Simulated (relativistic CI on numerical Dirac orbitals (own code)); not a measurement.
Energy levels of Sg LXXXII

Method of calculation: Dirac-Coulomb-Breit CI, KLI orbitals optimised for each configuration, model QED, unscaled Slater integrals (own radial code, finite nucleus).

Configurations in the expansion (outside the closed core [Ne]): 3s2.3p6.3d7, 3s2.3p5.3d8, 3s2.3p4.3d9, 3s.3p6.3d8, 3p6.3d9, 3s.3p5.3d9, 3s2.3p6.3d6.4s, 3s2.3p6.3d6.4p, 3s2.3p4.3d8.4s, 3s2.3p6.3d6.4d, 3s2.3p5.3d7.4s, 3s2.3p6.3d6.4f, 3s2.3p4.3d8.4p, 3s2.3p6.3d5.4s2, 3s2.3p5.3d7.4p, 3s2.3p4.3d8.4d, 3s2.3p6.3d5.4s.4p, 3s.3p5.3d8.4s, 3s2.3p5.3d7.4d, 3s2.3p6.3d5.4s.4d, 3s2.3p6.3d6.5s, 3s2.3p6.3d5.4p2, 3s.3p5.3d8.4p, 3s2.3p5.3d6.4s2, 3s.3p6.3d7.4s, 3s2.3p6.3d6.5p, 3s.3p5.3d8.4d, 3s2.3p6.3d6.5d, 3s2.3p6.3d6.5f, 3s2.3p6.3d6.5g, 3p6.3d8.4s, 3s.3p6.3d7.4p, 3s2.3p4.3d7.4s2, 3p6.3d8.4p, 3s.3p6.3d6.4s2, 3s2.3p5.3d7.5s. Levels of other configurations are missing.

| No. | Configuration | Term | J | E (Ry) | % | Landé g |
| --- | --- | --- | --- | --- | --- | --- |
| 41 | 3p5.3d8(3P) | 2D° | 3/2 | 102.502 | 55 | 0.984 |
| 42 | 3p5.3d8(1G) | 2F° | 5/2 | 102.928 | 74 | 0.921 |
| 43 | 3p5.3d8(3P) | 2P° | 1/2 | 103.194 | 67 | 0.641 |
| 44 | 3p5.3d8(3F) | 4D° | 3/2 | 126.589 | 29 | 0.918 |
| 45 | 3p5.3d8(3F) | 2G° | 7/2 | 127.450 | 37 | 0.993 |
| 46 | 3p5.3d8(3F) | 4D° | 1/2 | 127.533 | 65 | 0.250 |
| 47 | 3p5.3d8(1D) | 2D° | 5/2 | 127.544 | 28 | 0.978 |
| 48 | 3p5.3d8(1S) | 2P° | 3/2 | 130.614 | 46 | 1.264 |
| 49 | 3p4(1D).3d9 | 2F | 7/2 | 141.243 | 50 | 1.230 |
| 50 | 3p4(3P).3d9 | 4F | 9/2 | 141.417 | 68 | 1.234 |
| 51 | 3p4(3P).3d9 | 2P | 1/2 | 142.687 | 69 | 0.942 |
| 52 | 3p4(1S).3d9 | 2D | 5/2 | 144.874 | 71 | 1.192 |
| 53 | 3p4(3P).3d9 | 2P | 3/2 | 145.775 | 47 | 1.189 |
| 54 | 3p4(1S).3d9 | 2D | 5/2 | 146.251 | 51 | 1.222 |
| 55 | 3p4(3P).3d9 | 4P | 3/2 | 170.718 | 29 | 1.181 |
| 56 | 3p4(3P).3d9 | 2F | 7/2 | 171.505 | 37 | 1.075 |
| 57 | 3p4(3P).3d9 | 4P | 1/2 | 171.719 | 56 | 1.898 |
| 58 | 3p4(1D).3d9 | 2F | 5/2 | 171.737 | 34 | 1.089 |
| 59 | 3p4(1S).3d9 | 2D | 3/2 | 174.193 | 72 | 0.794 |
| 60 | 3p5.3d8(3F) | 4D° | 7/2 | 220.843 | 44 | 1.242 |
| 61 | 3p5.3d8(3F) | 2G° | 9/2 | 221.831 | 44 | 1.117 |
| 62 | 3p5.3d8(1D) | 2P° | 3/2 | 222.235 | 31 | 1.274 |
| 63 | 3p5.3d8(1D) | 2F° | 5/2 | 222.776 | 39 | 1.059 |
| 64 | 3p5.3d8(1S) | 2P° | 1/2 | 225.243 | 68 | 0.623 |
| 65 | 3p5.3d8(3F) | 4G° | 7/2 | 246.425 | 48 | 0.992 |
| 66 | 3p5.3d8(3F) | 4F° | 5/2 | 246.600 | 25 | 1.037 |
| 67 | 3p5.3d8(3P) | 4D° | 3/2 | 247.286 | 40 | 1.127 |
| 68 | 3p5.3d8(3P) | 4P° | 1/2 | 247.686 | 50 | 1.763 |
| 69 | 3p5.3d8(1G) | 2H° | 9/2 | 247.931 | 61 | 0.972 |
| 70 | 3s.3d8(3F) | 4F | 9/2 | 250.926 | 83 | 1.269 |
| 71 | 3p5.3d8(3F) | 2D° | 5/2 | 250.947 | 30 | 1.116 |
| 72 | 3p5.3d8(1G) | 2F° | 7/2 | 251.551 | 53 | 1.065 |
| 73 | 3p5.3d8(3P) | 2P° | 3/2 | 252.183 | 36 | 1.303 |
| 74 | 3s.3d8(1D) | 2D | 5/2 | 252.650 | 46 | 1.338 |
| 75 | 3s.3d8(3F) | 2F | 7/2 | 253.261 | 56 | 1.095 |
| 76 | 3s.3d8(1D) | 2D | 3/2 | 253.890 | 50 | 0.994 |
| 77 | 3s.3d8(1S) | 2S | 1/2 | 255.800 | 56 | 2.007 |
| 78 | 3p5.3d8(3F) | 4G° | 5/2 | 272.802 | 46 | 0.751 |
| 79 | 3p5.3d8(1S) | 2P° | 1/2 | 277.947 | 56 | 0.623 |
| 80 | 3p5.3d8(3F) | 2D° | 3/2 | 278.024 | 45 | 0.813 |
| 81 | 3s.3d8(3F) | 4F | 7/2 | 278.741 | 75 | 1.177 |
| 82 | 3s.3d8(3F) | 4F | 5/2 | 279.090 | 65 | 1.126 |
| 83 | 3s.3d8(3P) | 4P | 3/2 | 280.011 | 82 | 1.499 |
| 84 | 3s.3d8(1G) | 2G | 9/2 | 280.290 | 79 | 1.122 |
| 85 | 3s.3d8(3F) | 2F | 5/2 | 280.572 | 47 | 1.107 |
| 86 | 3d6(3F).4s | 4F | 9/2 | 281.189 | 43 | 1.277 |
| 87 | 3s.3d8(1G) | 2G | 7/2 | 281.419 | 76 | 0.925 |
| 88 | 3d6(3F).4s | 2F | 7/2 | 281.610 | 32 | 1.096 |
| 89 | 3s.3d8(3P) | 2P | 3/2 | 281.614 | 57 | 1.116 |
| 90 | 3s.3d8(3P) | 2P | 1/2 | 282.242 | 63 | 1.325 |
| 91 | 3d6(3P).4s | 4P | 5/2 | 282.348 | 35 | 1.357 |
| 92 | 3d6(1D).4s | 2D | 3/2 | 282.589 | 34 | 1.039 |
| 93 | 3d6(3P).4s | 4P | 1/2 | 284.965 | 40 | 1.999 |
| 94 | 3p4(3P).3d9 | 4D | 7/2 | 290.486 | 46 | 1.286 |
| 95 | 3p4(1D).3d9 | 2G | 9/2 | 292.334 | 65 | 1.152 |
| 96 | 3p4(3P).3d9 | 2P | 3/2 | 292.462 | 43 | 1.253 |
| 97 | 3p4(3P).3d9 | 2F | 5/2 | 292.824 | 46 | 1.097 |
| 98 | 3p4(1D).3d9 | 2D | 5/2 | 294.202 | 47 | 1.272 |
| 99 | 3d6(3F).4p | 4D° | 7/2 | 294.215 | 27 | 1.246 |
| 100 | 3d6(3F).4p | 2G° | 9/2 | 294.354 | 25 | 1.128 |
| 101 | 3d6(3P).4p | 4P° | 3/2 | 295.316 | 23 | 1.310 |
| 102 | 3d6(3P).4p | 2D° | 5/2 | 295.394 | 25 | 1.086 |
| 103 | 3p4(1D).3d9 | 2F | 7/2 | 295.486 | 72 | 1.136 |
| 104 | 3p4(3P).3d9 | 2D | 3/2 | 296.184 | 55 | 0.960 |
| 105 | 3p4(1D).3d9 | 2P | 1/2 | 296.397 | 48 | 1.270 |
| 106 | 3d6(1S).4p | 2P° | 1/2 | 297.888 | 45 | 0.646 |
| 107 | 3s.3d8(3F) | 4F | 3/2 | 306.957 | 62 | 0.565 |
| 108 | 3s.3d8(3F) | 2F | 5/2 | 307.496 | 37 | 1.006 |
| 109 | 3d6(5D).4s | 6D | 9/2 | 308.344 | 46 | 1.262 |
| 110 | 3d6(5D).4s | 6D | 7/2 | 308.368 | 51 | 1.364 |

Energies count from the lowest computed level; ° marks odd parity. Percentages are summed over parent terms; the parents shown are those of the largest component, closed shells are left out there.

The mean weight of the leading LS term, summed over parents, in these 70 levels is 50 %, and that of the leading jj configuration (from the same eigenvectors) 99 %, so jj coupling describes them better and the LS labels are nominal.

At this charge energies of transitions that change n are usually good to better than 1 %, and those within a shell (Δn = 0) to a few per cent.

LS names give the leading component of a level, which can be under half, so a name can repeat, a term be missing and a line seem to break the LS rules.

Cost: the run behind this took 8.2 s (wall time) on one thread (processor not recorded).
